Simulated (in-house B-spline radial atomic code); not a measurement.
Whole-atom quantities along the 83-electron series, configuration [Xe] 4f14 5d10 6s2 6p3. Computed with an all-electron radial atomic-structure program (B-spline basis): non-relativistic Hartree-Fock, average of the configuration, point nuclei.

This level leaves out relativity, spin-orbit splitting included, which matters for heavy ions.

```tsv
ion	Z	E/Z² (Eh)	Σ<r²> (bohr²)	n(0)/Z³ (bohr⁻³)	Lamb diamagnetic shielding (ppm)	repulsion over attraction
Bi	83	-2.917	81.171	0.71889	10225.9	0.15946
Po+	84	-2.9303	67.314	0.71923	10387.1	0.15873
At2+	85	-2.9434	58.548	0.71957	10547.8	0.15794
Rn3+	86	?	?	?	?	?
Fr4+	87	-2.969	47.268	0.72023	10867.9	0.15623
Ra5+	88	?	?	?	?	?
Ac6+	89	-2.9939	39.924	0.72086	11186.8	0.1544
Th7+	90	?	?	?	?	?
Pa8+	91	-3.0181	34.598	0.72148	11505.1	0.15252
U9+	92	-3.03	32.426	0.72179	11664	0.15156
```

**Question.** Fill in the row of Rn3+.

**Answer.** E/Z² (Eh): -2.9563; Σ<r²> (bohr²): 52.2; n(0)/Z³ (bohr⁻³): 0.7199; Lamb diamagnetic shielding (ppm): 10708; repulsion over attraction: 0.1571.

**Question.** Fill in the row of Ra5+.

**Answer.** E/Z² (Eh): -2.9815; Σ<r²> (bohr²): 43.266; n(0)/Z³ (bohr⁻³): 0.72055; Lamb diamagnetic shielding (ppm): 11027.5; repulsion over attraction: 0.15533.

**Question.** Fill in the row of Th7+.

**Answer.** E/Z² (Eh): -3.0061; Σ<r²> (bohr²): 37.071; n(0)/Z³ (bohr⁻³): 0.72118; Lamb diamagnetic shielding (ppm): 11346; repulsion over attraction: 0.15347.

**Question.** With what power of Z does the column «Σ<r²> (bohr²)» change over this range?

**Answer.** A fit of the logarithm of its size against log Z from Z = 83 to 92 has slope -8.55. Unscreened non-relativistic hydrogenic orbitals would give -2.

Cost: 10 timed runs behind this needed 0.09 to 0.16 s of wall time each (median 0.11 s), on one thread (processor not recorded).
